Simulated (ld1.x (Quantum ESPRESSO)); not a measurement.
**Pseudopotential generation for Mn: PAW, PBE, fully relativistic.**

* Element: manganese (Mn)
* Generator: ld1.x (Quantum ESPRESSO) 7.5
* Type: PAW
* Functional: PBE
* Relativity: fully relativistic
* Frozen core: [Ar]
* Valence charge: 7
* Reference configuration: 3d5.5 4s1.5 4p0
* Partial waves: 4s (bound): rcut 1.85, rcutus 2.60 bohr; 4s channel at 3.1 Ry: rcut 1.85, rcutus 2.60 bohr; 4p (bound, empty): rcut 2.85, rcutus 3.45 bohr; 4p channel at 0.6 Ry: rcut 2.85, rcutus 3.45 bohr; 3d (bound): rcut 1.40, rcutus 1.55 bohr; 3d channel at 0.05 Ry: rcut 1.40, rcutus 1.55 bohr
* Local potential: all-electron potential smoothed inside 2.80 bohr (lloc = -2)
* Core correction: a·sin(br)/r model core inside 1.00 bohr
* Augmentation charge: PSQ, inside the norm-conserving radii

Open shells are filled in proportion to 2j + 1 (rel_dist='average').

All-electron outer shells of the reference configuration (PBE, scalar-relativistic, ld1.x):

```csv
shell,level (eV),outermost node (bohr),outermost maximum (bohr)
3s,-83.54,0.34,0.74
3p,-52.34,0.31,0.75
3d,-4.89,–,0.77
4s,-4.58,1.06,2.57
4p,-1.13,1.17,3.60
```

Task: Tests: 3d5 4s2 4p0; 3d5 4s1 4p0; 3d5 4s0 4p0; 3d5 4s0 4p2; 3d3 4s0 4p0; 3d6 4s0 4p0; 3d4 4s0 4p0. Which has the largest error in its energy relative to the reference configuration, and how large is it?

Result: 3d3 4s0 4p0, with -2641 meV (all-electron minus pseudo) on +107.78 eV.

The ghost test of this file was not conclusive.

Timing: the calculation behind this took 3 s of wall time on one thread (processor not recorded).
